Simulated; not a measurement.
`COBCN` + HCl → `COBCCl` + NH₃  (substitution at a C–N bond)

Program: an electronic-structure code. Geometries: PBE0-D4/def2-TZVP. ΔE: electronic, gas phase. CBS: MP2 limit from def2 TZ/QZ plus the TZ coupled-cluster correction, frozen cores. This one scheme is used for every species. One conformer a species, not always the lowest.

```csv
level,ΔE (kJ/mol)
HF/CBS(def2),-20.3
CCSD/CBS(def2),-23.0
```

**Question.** What does CCSD(T)/CBS give? (Best estimate.)

**Answer.** The program gave: -25.0 kJ/mol. The listed levels differ from it by 4.7, 2.0 kJ/mol.

Largest T1 diagnostic among the species: 0.012.

CCSD(T)/CBS has its own doubt, a few kJ/mol and more with outer-core shells, so smaller differences from it don't rank the levels.

Wall-clock times of runs on species here: PBE0-D4/def2-TZVP relaxation (4 runs), 0.65 to 39 s each. They ran on 2 to 4 threads of AMD EPYC 7R13 or Arm Neoverse V1 (where recorded). Some shared hosts; development build.
